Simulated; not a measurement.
```xyz
13

C     0.271   -2.359   -2.105
Se   -1.335   -1.404   -1.525
Ge   -0.240    0.004   -0.041
Cl    0.866   -1.141    1.422
Cl    1.326    1.104   -1.047
Se   -1.719    1.455    1.004
C    -0.365    2.361    2.088
H    -0.071   -3.090   -2.835
H     0.728   -2.865   -1.258
H     0.968   -1.666   -2.570
H     0.114    1.648    2.756
H    -0.906    3.108    2.667
H     0.364    2.846    1.444
```

Charge 0, multiplicity 1.

List the PBE/def2-TZVPP orbital energies in eV. (An estimate is asked.)

The program gave: Occupied: -12302.65, -12302.65, -10806.29, -2738.95, -2738.95, -1562.63, -1562.63, -1403.42, -1403.41, -1403.39, -1403.39, -1403.31, -1403.31, -1339.53, -1192.96, -1192.96, -1192.95, -269.99, -269.99, -249.51, -249.51, -205.61, -205.61, -190.22, -190.22, -190.04, -190.04, -190.03, -190.03, -164.16, -150.96, -150.96, -150.87, -150.87, -150.64, -150.64, -115.61, -115.60, -115.57, -54.07, -54.07, -54.06, -54.06, -53.88, -53.88, -53.82, -53.82, -53.78, -53.78, -31.43, -31.40, -31.38, -31.36, -31.34, -20.78, -20.01, -19.15, -19.10, -16.35, -15.78, -12.94, -11.07, -10.76, -10.75, -10.70, -9.90, -9.76, -8.86, -8.61, -8.51, -7.85, -7.72, -7.54, -7.26, -6.07, -5.80. Lowest empty: -2.59, -1.45, -0.96, -0.52, 0.12, 0.22, 0.76, 1.35.
